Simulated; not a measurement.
All-electron atom: Md IV in [Hg] 5f(up 6.5, down 6.5) 6p(up 3, down 2) (fractional occupations, a model configuration). All-electron calculation, scalar-relativistic Kohn-Sham, r2SCAN, spin-polarised, spherical densities, finite nucleus; meta-GGA in the generalised Kohn-Sham scheme; Fermi nuclear charge, rms radius 5.89 fm (estimated from 0.836 A^(1/3) + 0.57 fm). Program: a radial shooting solver on a logarithmic mesh with Libxc functionals.

Normalised radial functions P(r) = r R(r), r in bohr:

r,6p down,5f up
0.0006625,0.0017,0.0000
0.0008907,0.0027,0.0000
0.001188,0.0043,0.0000
0.001597,0.0067,0.0000
0.00213,0.0105,0.0000
0.002864,0.0165,0.0000
0.00382,0.0253,0.0000
0.005136,0.0388,0.0000
0.00685,0.0577,0.0001
0.00921,0.0841,0.0002
0.01228,0.1162,0.0005
0.01651,0.1514,0.0015
0.02203,0.1771,0.0039
0.02961,0.1742,0.0104
0.0395,0.1182,0.0256
0.0531,-0.0065,0.0601
0.07083,-0.1603,0.1268
0.09523,-0.2468,0.2433
0.127,-0.1413,0.3962
0.1708,0.1468,0.5341
0.2278,0.3418,0.5331
0.3038,0.1569,0.2837
0.4084,-0.3132,-0.2195
0.5447,-0.4908,-0.7456
0.7323,-0.0478,-1.0383
0.9768,0.6184,-0.9897
1.313,0.9536,-0.7333
1.752,0.8022,-0.4484
2.355,0.4295,-0.2172
3.141,0.1474,-0.0817
4.223,0.0275,-0.0202

6p down: eigenvalue -53.075 eV, 4 radial nodes at r = 0.0524, 0.149, 0.337, 0.748 bohr, <r> = 1.54 bohr, 90 % of the charge inside 2.21 bohr. 5f up: eigenvalue -34.058 eV, 1 radial node at r = 0.363 bohr, <r> = 1.05 bohr, 90 % of the charge inside 1.68 bohr.

Run time: the run behind this took 0.42 s of wall time on one thread (processor not recorded).
